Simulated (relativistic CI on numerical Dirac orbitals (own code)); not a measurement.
Electric-dipole transitions in Ac48+

Calculated at this level of theory: Dirac-Coulomb-Breit CI, separate exchange-only KLI orbitals for each configuration, model QED, unscaled Slater integrals (own radial code, finite nucleus).

Configurations in the expansion (outside the closed core [Ar] 3d10): 4s2 4p6 4d5, 4s2 4p6 4d4 4f, 4s2 4p5 4d6, 4s 4p6 4d5 4f, 4p6 4d7, 4p5 4d8, 4s2 4p6 4d3 5s2, 4s2 4p6 4d2 4f 5s2, 4s 4p6 4d3 4f 5s2. Double excitations out of closed p, d and f shells are left out; levels of such configurations are missing from the list, as are those of other unlisted configurations, and high levels can miss mixing partners.

```tsv
λ vac (nm)	Lower	Upper	A (s⁻¹)	E lower (cm⁻¹)	E upper (cm⁻¹)
3.5051	4s2 4p6 4d5 2D_5/2 [1]	4s2 4p5 4d6 6P°_5/2 [153]	5.19e+11	0	2852992
3.5194	4s2 4p6 4d5 2D_5/2 [1]	4s2 4p6 4d4 4f 2F°_5/2 [148]	6.24e+12	0	2841362
3.5329	4s2 4p6 4d5 2D_5/2 [1]	4s2 4p6 4d4 4f 2D°_3/2 [144]	5.16e+12	0	2830519
3.5392	4s2 4p6 4d5 2D_5/2 [1]	4s2 4p6 4d4 4f 4F°_3/2 [142]	7.38e+11	0	2825462
3.5489	4s2 4p6 4d5 2D_5/2 [1]	4s2 4p6 4d4 4f 2F°_7/2 [137]	5.51e+12	0	2817785
3.8516	4s2 4p6 4d5 6S_5/2 [2]	4s2 4p6 4d4 4f 2F°_7/2 [182]	3.58e+11	327745	2924056
3.8564	4s2 4p6 4d5 6S_5/2 [2]	4s2 4p6 4d4 4f 2F°_7/2 [180]	2.86e+11	327745	2920861
3.8992	4s2 4p6 4d5 4D_3/2 [4]	4s2 4p6 4d4 4f 2P°_3/2 [198]	4.76e+11	386675	2951308
3.9156	4s2 4p6 4d5 2H_11/2 [5]	4s2 4p6 4d4 4f 2G°_9/2 [191]	4.45e+11	388767	2942682
3.9299	4s2 4p6 4d5 4G_7/2 [3]	4s2 4p6 4d4 4f 2F°_7/2 [182]	1.82e+11	379483	2924056
3.9498	4s2 4p6 4d5 2G_9/2 [6]	4s2 4p6 4d4 4f 2G°_9/2 [191]	2.09e+11	410883	2942682
4.2837	4s2 4p6 4d5 2H_11/2 [5]	4s2 4p6 4d4 4f 2H°_11/2 [121]	1.50e+11	388767	2723214
4.2851	4s2 4p6 4d5 2H_11/2 [5]	4s2 4p5 4d6 2G°_9/2 [120]	1.45e+11	388767	2722417
4.3171	4s2 4p6 4d5 2H_11/2 [5]	4s2 4p5 4d6 2G°_9/2 [116]	2.87e+11	388767	2705163
4.3224	4s2 4p6 4d5 2G_9/2 [6]	4s2 4p5 4d6 2F°_7/2 [122]	4.26e+11	410883	2724417
4.3232	4s2 4p6 4d5 4G_7/2 [3]	4s2 4p6 4d4 4f 4P°_5/2 [113]	3.05e+11	379483	2692611
4.3246	4s2 4p6 4d5 2G_9/2 [6]	4s2 4p6 4d4 4f 2H°_11/2 [121]	2.07e+11	410883	2723214
4.3368	4s2 4p6 4d5 2F_7/2 [9]	4s2 4p5 4d6 2F°_7/2 [127]	3.24e+11	445749	2751619
4.3382	4s2 4p6 4d5 2F_7/2 [9]	4s2 4p5 4d6 2F°_5/2 [126]	3.88e+11	445749	2750847
4.3482	4s2 4p6 4d5 6S_5/2 [2]	4s2 4p6 4d4 4f 6D°_7/2 [95]	1.70e+11	327745	2627524
4.3549	4s2 4p6 4d5 4G_7/2 [3]	4s2 4p6 4d4 4f 4D°_7/2 [109]	2.00e+11	379483	2675737
4.3598	4s2 4p6 4d5 6S_5/2 [2]	4s2 4p5 4d6 6P°_3/2 [93]	3.03e+11	327745	2621414
4.3703	4s2 4p6 4d5 4G_7/2 [3]	4s2 4p6 4d4 4f 2H°_9/2 [104]	1.71e+11	379483	2667655
4.3788	4s2 4p6 4d5 6S_5/2 [2]	4s2 4p6 4d4 4f 4D°_5/2 [92]	2.53e+11	327745	2611452
4.3799	4s2 4p6 4d5 2H_11/2 [5]	4s2 4p6 4d4 4f 4H°_11/2 [107]	2.15e+11	388767	2671913
4.3858	4s2 4p6 4d5 2H_11/2 [5]	4s2 4p6 4d4 4f 2K°_13/2 [105]	2.76e+11	388767	2668856
4.3933	4s2 4p6 4d5 2D_5/2 [7]	4s2 4p6 4d4 4f 2F°_7/2 [114]	2.30e+11	427421	2703604
4.4006	4s2 4p6 4d5 2D_5/2 [1]	4s2 4p6 4d4 4f 4G°_7/2 [47]	2.78e+11	0	2272392
4.4119	4s2 4p6 4d5 2D_5/2 [1]	4s2 4p5 4d6 2P°_3/2 [46]	2.98e+11	0	2266575
4.4272	4s2 4p6 4d5 2D_5/2 [1]	4s2 4p5 4d6 2D°_5/2 [45]	3.21e+11	0	2258787
```

Terms are leading LS components. Brackets give the number of a level in order of energy, since labels repeat. The list gives strong lines, with weight on those to low levels, without lines whose two gauges differ by over a factor of 2.5, among the lowest 200 of 1946 levels, so that lines to higher ones, which can be the strongest, are missing. Levels whose partners in the same complex of configurations lie outside the list can be far off, and so can their lines. Rates are taken at the computed energies, electric ones in the length gauge.

At this charge energies of transitions that change n are usually good to better than 1 %, and those within a shell (Δn = 0) to a few per cent.

LS names give the leading component of a level, which can be under half, so a name can repeat, a term be missing and a line seem to break the LS rules.

Run time: the run behind this took 1.2 s of wall time on one thread of Arm Neoverse V1. The host was shared with other jobs, which can slow a run.
